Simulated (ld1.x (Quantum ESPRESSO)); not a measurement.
## nickel PAW: all-electron and pseudo phase curves

Ni (Z = 28), PAW, made with ld1.x (Quantum ESPRESSO) 7.5 (PBEsol, scalar-relativistic). Core [Ne] 3s2, reference 3p6 3d8 4s2 4p0. Waves: 4s (bound): rcut 1.40, rcutus 1.90 bohr; 4s channel at 2.2 Ry: rcut 1.40, rcutus 1.90 bohr; 3p (bound): rcut 1.20, rcutus 1.30 bohr; 4p (bound, empty): rcut 1.20, rcutus 1.30 bohr; 3d (bound): rcut 0.90, rcutus 1.20 bohr; 3d channel at -0.2 Ry: rcut 0.90, rcutus 1.20 bohr. Local part: all-electron potential smoothed inside 1.10 bohr (lloc = -2). Core correction: Bessel-smoothed model core inside 0.55 bohr. Augmentation charge: GAUSS, radius 0.80 bohr.

The phase is arctan(r·u′/u) with u = r·R(r), unwrapped; energies in Ry, scanned from -7 to 5 Ry. A pole is an energy at which the radial function vanishes at the test radius. The pseudo phase is shifted by a multiple of π to meet the all-electron one at the reference energy, and phase errors are pseudo minus all-electron; the curves can meet again beyond the range given. Levels narrower than the energy grid can be missing from the lists of poles.

```csv
channel,radius (bohr),reference energy (Ry),"poles, all-electron","poles, pseudo",unbroken range about the reference energy with phases within 0.05 rad,phase error 1 Ry above the reference energy (rad)
s,2.06,-0.42,3.57,3.58,below 1.1,-0.002
p,2.06,-0.09,"-5.18, 4.93","-5.18, 4.91",the whole range,-0.000
d,2.06,-0.65,-0.38,-0.38,the whole range,-0.000
```

Phases in the s channel:

```json
{"E (Ry)": "-7.00", "all-electron": "1.377", "pseudo": "1.370"}
{"E (Ry)": "-6.48", "all-electron": "1.365", "pseudo": "1.360"}
{"E (Ry)": "-5.96", "all-electron": "1.353", "pseudo": "1.349"}
{"E (Ry)": "-5.44", "all-electron": "1.339", "pseudo": "1.336"}
{"E (Ry)": "-4.92", "all-electron": "1.323", "pseudo": "1.321"}
{"E (Ry)": "-4.40", "all-electron": "1.304", "pseudo": "1.302"}
{"E (Ry)": "-3.88", "all-electron": "1.280", "pseudo": "1.278"}
{"E (Ry)": "-3.36", "all-electron": "1.250", "pseudo": "1.248"}
{"E (Ry)": "-2.84", "all-electron": "1.209", "pseudo": "1.208"}
{"E (Ry)": "-2.32", "all-electron": "1.152", "pseudo": "1.151"}
{"E (Ry)": "-1.80", "all-electron": "1.065", "pseudo": "1.063"}
{"E (Ry)": "-1.28", "all-electron": "0.916", "pseudo": "0.915"}
{"E (Ry)": "-0.76", "all-electron": "0.626", "pseudo": "0.626"}
{"E (Ry)": "-0.24", "all-electron": "0.037", "pseudo": "0.036"}
{"E (Ry)": "0.28", "all-electron": "-0.679", "pseudo": "-0.680"}
{"E (Ry)": "0.80", "all-electron": "-1.085", "pseudo": "-1.087"}
{"E (Ry)": "1.32", "all-electron": "-1.283", "pseudo": "-1.282"}
{"E (Ry)": "1.84", "all-electron": "-1.395", "pseudo": "-1.395"}
{"E (Ry)": "2.36", "all-electron": "-1.467", "pseudo": "-1.467"}
{"E (Ry)": "2.88", "all-electron": "-1.519", "pseudo": "-1.519"}
{"E (Ry)": "3.40", "all-electron": "-1.559", "pseudo": "-1.559"}
{"E (Ry)": "3.92", "all-electron": "-1.593", "pseudo": "-1.592"}
{"E (Ry)": "4.44", "all-electron": "-1.623", "pseudo": "-1.622"}
{"E (Ry)": "4.96", "all-electron": "-1.651", "pseudo": "-1.650"}
```

The run behind this took 2.2 s of wall time on one thread (processor not recorded).
